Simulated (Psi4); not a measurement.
CH₃Cl₃Si (SMILES C[Si](Cl)(Cl)Cl), singlet, geometry from GFN2-xTB. Base run: Psi4 with TPSS/6-31G.

The Psi4 input:
```
memory 2 GB

molecule mol {
0 1
C    -2.085393   -0.430024    0.057358
Si   -0.225654   -0.046532    0.006206
Cl    0.680406   -1.195024   -1.390628
Cl    0.067757    1.900728   -0.455550
Cl    0.609762   -0.425689    1.808829
H    -2.266306   -1.469266    0.317442
H    -2.594686    0.186602    0.792742
H    -2.552211   -0.245996   -0.906287
}

set {
  basis 6-31g
  reference rks
}

energy('tpss')
print_variables()
```

Variants of this job, named by their change:

```csv
change,ΔE vs base (kcal/mol),<S^2>,SCF cycles,dipole (D),outcome
base,0.000,0.000,7,2.70,converged
charge = -1; multiplicity = 2,37.23,0.751,9,-,converged
reference = unrestricted,0.000,0.000,7,2.70,converged
charge = 1; multiplicity = 4,[?],[?],17,-,converged
charge = 0; multiplicity = 3,160.4,2.002,27,2.84,converged
charge = 0; multiplicity = 5,344.7,6.003,22,2.35,converged
charge = 2; multiplicity = 1,-,-,-,-,not converged
charge = 1; multiplicity = 2,[?],[?],22,-,converged
```

**Question.** Fill in the missing entries.

**Answer.** 
- charge = 1; multiplicity = 4, ΔE vs base (kcal/mol): 410.4
- charge = 1; multiplicity = 4, <S^2>: 3.753
- charge = 1; multiplicity = 2, ΔE vs base (kcal/mol): 254.0
- charge = 1; multiplicity = 2, <S^2>: 0.752

Open shells are given as the SCF converged; they aren't shown to be the lowest states, and a large step between rows can be another state.

All states are at the same geometry, so the differences are vertical. Another spin state of an ion may lie lower. Anions depend strongly on diffuse functions, and one that lies above the neutral species isn't bound at this level. A row whose <S^2> is well above S(S+1) is a mixture of spin states.
